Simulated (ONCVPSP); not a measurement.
## Plane-wave convergence, ONCV potential for Re

- Element: Re
- Generator: ONCVPSP 4.0.1
- Type: optimised norm-conserving Vanderbilt (ONCV)
- Functional: PBEsol
- Relativity: scalar-relativistic
- Frozen core: [Kr] 4d10
- Valence charge: 29
- Reference configuration: 4f14 5s2 5p6 5d5 6s1 (charge +1)
- Partial waves: 5s+6s: rc 2.00 bohr, ncon 3, nbas 6, qcut 6.4 1/bohr, 2 projectors; 5p: rc 1.70 bohr, ncon 4, nbas 9, qcut 6.8 1/bohr, 1 projector; 5d: rc 1.75 bohr, ncon 4, nbas 7, qcut 6.4 1/bohr, 2 projectors, debl 0.5 Ha; 4f: rc 0.75 bohr, ncon 5, nbas 10, qcut 23 1/bohr, local
- Local potential: the f channel
- Core correction: Teter function, fcfact 5.75, rcfact 1.05

**Question.** For each optimised wave give the share of its norm inside rc, the residual kinetic energy above qcut (Ha) and the cutoffs (Ha) for errors of 10, 1, 0.1 and 0.01 mHa per electron.

**Answer.**

| wave | norm inside rc | residual KE | 10 mHa | 1 mHa | 0.1 mHa | 0.01 mHa |
| --- | --- | --- | --- | --- | --- | --- |
| 5s | 0.989 | 1.2e-06 | 5.2 | 10.7 | 14.9 | 17.5 |
| 6s | 0.173 | 1.9e-06 | 4.8 | 12.1 | 15.9 | 18.8 |
| 5p | 0.882 | 1.9e-05 | 9.1 | 11.5 | 19.1 | 41.2 |
| 5d | 0.524 | 2.0e-05 | 11.9 | 15.6 | 18.7 | 23.1 |
| d projector 2 | 0.072 | 4.5e-06 | 9.1 | 13.3 | 16.8 | 19.6 |
| 4f | 0.781 | 9.1e-05 | 214.5 | 240.1 | 263.8 | 699.1 |

The occupied waves need 240 Ha and 264 Ha for 1 and 0.1 mHa. Note: ghosts flagged at negative energy: s at -1220.3 eV, s at -29.2 eV, p at -846.0 eV, d at -258.2 eV; no localised positive-energy state flagged. A true bound ghost makes a file unfit for plane-wave use.

Cost: the ONCVPSP run behind this took 5.8 s on one thread (processor not recorded).
